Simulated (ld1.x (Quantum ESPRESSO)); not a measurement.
## curium PAW: all-electron and pseudo phase curves

ld1.x (Quantum ESPRESSO) 7.5 input, shortened:

```
&input
   title='Cm', zed=96., rel=1, dft='PBESOL', iswitch=3,
   config='[Rn] 5f7 6d1 7s2 7p0'
 /
 &inputp
   pseudotype=3, lpaw=.true., tm=.true., lloc=-2, rcloc=2.85,
   nlcc=.true., new_core_ps=.true., rcore=1.60,
   which_augfun='BESSEL', rmatch_augfun=1.50
 /
6
6S  1  0   2.00   0.00  1.70  1.85  0.0
7S  2  0   2.00   0.00  1.70  1.85  0.0
6P  2  1   6.00   0.00  2.65  3.20  0.0
7P  3  1   0.00   0.00  2.65  3.20  0.0
6D  3  2   1.00   0.00  2.40  3.25  0.0
6D  3  2   0.00   0.40  2.40  3.25  0.0
 &test
   configts(1)='6s2 6p6 6d1 7s2 7p0'
 /
```

The phase is arctan(r·u′/u) with u = r·R(r), unwrapped; energies in Ry, scanned from -6 to 5 Ry. A pole is an energy at which the radial function vanishes at the test radius. The pseudo phase is shifted by a multiple of π to meet the all-electron one at the reference energy, and phase errors are pseudo minus all-electron; the curves can meet again beyond the range given. Levels narrower than the energy grid can be missing from the lists of poles.

```json
{"channel": "s", "radius (bohr)": "3.55", "reference energy (Ry)": "-0.33", "poles, all-electron": "-4.12, 0.86", "poles, pseudo": "-4.12, 0.85", "unbroken range about the reference energy with phases within 0.05 rad": "below 2.7", "phase error 1 Ry above the reference energy (rad)": "-0.000"}
{"channel": "p", "radius (bohr)": "3.55", "reference energy (Ry)": "-0.08", "poles, all-electron": "-1.86, 2.15", "poles, pseudo": "-1.86, 2.05", "unbroken range about the reference energy with phases within 0.05 rad": "below 3.2", "phase error 1 Ry above the reference energy (rad)": "-0.008"}
{"channel": "d", "radius (bohr)": "3.55", "reference energy (Ry)": "-0.15", "poles, all-electron": "0.31, 4.16", "poles, pseudo": "0.31, 4.20", "unbroken range about the reference energy with phases within 0.05 rad": "the whole range", "phase error 1 Ry above the reference energy (rad)": "-0.000"}
```

Phases in the d channel:

| E (Ry) | all-electron | pseudo |
| --- | --- | --- |
| -6.00 | 1.454 | 1.454 |
| -5.48 | 1.449 | 1.449 |
| -4.96 | 1.442 | 1.442 |
| -4.44 | 1.435 | 1.435 |
| -3.92 | 1.426 | 1.426 |
| -3.40 | 1.414 | 1.414 |
| -2.88 | 1.400 | 1.400 |
| -2.36 | 1.380 | 1.380 |
| -1.84 | 1.350 | 1.350 |
| -1.32 | 1.300 | 1.300 |
| -0.80 | 1.177 | 1.177 |
| -0.28 | 0.152 | 0.152 |
| 0.24 | -1.531 | -1.531 |
| 0.76 | -1.733 | -1.733 |
| 1.28 | -1.930 | -1.930 |
| 1.80 | -2.647 | -2.643 |
| 2.32 | -4.197 | -4.192 |
| 2.84 | -4.518 | -4.515 |
| 3.36 | -4.627 | -4.624 |
| 3.88 | -4.687 | -4.684 |
| 4.40 | -4.732 | -4.728 |
| 4.92 | -4.773 | -4.769 |

Timing: the calculation behind this needed 2.3 s of wall time on one thread (processor not recorded).
